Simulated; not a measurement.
All-electron atom: Cm II in [Rn] 5f7 7s1.75 6f0.25 (fractional occupations, a model configuration). Calculated with a radial shooting solver on a logarithmic mesh with Libxc functionals: scalar-relativistic Kohn-Sham, r2SCAN, spin-polarised, spherical densities, finite nucleus; open shells are filled with parallel spins first (spin-orbit coupling, left out, can overturn this in heavy ions); meta-GGA in the generalised Kohn-Sham scheme; Fermi nuclear charge, rms radius 5.8153 fm.

Normalised radial functions P(r) = r R(r), r in bohr:

r         6s down
0.002579   0.1223
0.003667   0.1349
0.005215   0.1367
0.007474   0.1176
0.01063    0.0680
0.01511   -0.0170
0.02149   -0.1230
0.0308    -0.2002
0.04379   -0.1605
0.06227    0.0374
0.08854    0.2607
0.1259     0.1993
0.1805    -0.2191
0.2566    -0.3676
0.3648     0.1818
0.5188     0.5690
0.7436    -0.1028
1.057     -0.9307
1.503     -0.9195
2.138     -0.4220
3.04      -0.0914
4.357     -0.0085
6.195     -0.0003
8.809     0.0000
12.53     0.0000
17.95     0.0000
25.53     0.0000
36.3       0.0000

6s down: eigenvalue -63.351 eV, 5 radial nodes at r = 0.0142, 0.0591, 0.152, 0.333, 0.717 bohr, <r> = 1.37 bohr, 90 % of the charge inside 1.95 bohr.

Cost: the calculation behind this needed 0.45 s (wall time) on one thread (processor not recorded).
